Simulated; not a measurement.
Basis sets compared for the cluster SiC₃. Total charge 0; singlet. Geometry PBE-D4/def2-TZVP. The program on 4 threads of Arm Neoverse V2 on a shared host; times are rough, and most runs start from earlier orbitals.

```xyz
4

Si    0.7768   -1.3307    0.3615
C     0.5776    0.4024   -0.2649
C    -0.6909   -0.2085    0.2120
C    -0.6635    1.1367   -0.3086
```

The structure comes from a short search, and lower isomers may exist.

Binding counts from free atoms (Si triplet, C triplet) in the same basis, without a counterpoise term.

| level | functions | energy (Eh) | HOMO (eV) | LUMO (eV) | binding per atom (eV) | wall time |
| --- | --- | --- | --- | --- | --- | --- |
| PBE-D4/def2-SVP | 60 | -403.0938 | -5.45 | -4.81 | 4.87 | 0.3 s |
| PBE-D4/def2-TZVP (with forces) | 130 | -403.3227 | -5.59 | -4.80 | 4.84 | 0.65 s |
| r2SCAN-D4/def2-TZVP | 130 | -403.5105 | -5.87 | -4.68 | 4.56 | 1.1 s |
| PBE0-D4/def2-SVP | 60 | -403.1179 | -6.78 | -3.96 | 4.65 | 0.35 s |
| PBE0-D4/def2-TZVP | 130 | -403.3472 | -6.86 | -3.91 | 4.64 | 0.7 s |

(1) Estimate the rows for PBE-D4/def2-TZVPD, r2SCAN-D4/def2-TZVPD, PBE0-D4/def2-TZVPD.

Answers

(1) 
| level | functions | energy (Eh) | HOMO (eV) | LUMO (eV) | binding per atom (eV) | wall time |
| --- | --- | --- | --- | --- | --- | --- |
| PBE-D4/def2-TZVPD | 154 | -403.3236 | -5.63 | -4.82 | 4.85 | 0.75 s |
| r2SCAN-D4/def2-TZVPD | 154 | -403.5111 | -5.89 | -4.69 | 4.56 | 1.5 s |
| PBE0-D4/def2-TZVPD | 154 | -403.3479 | -6.88 | -3.93 | 4.64 | 0.95 s |
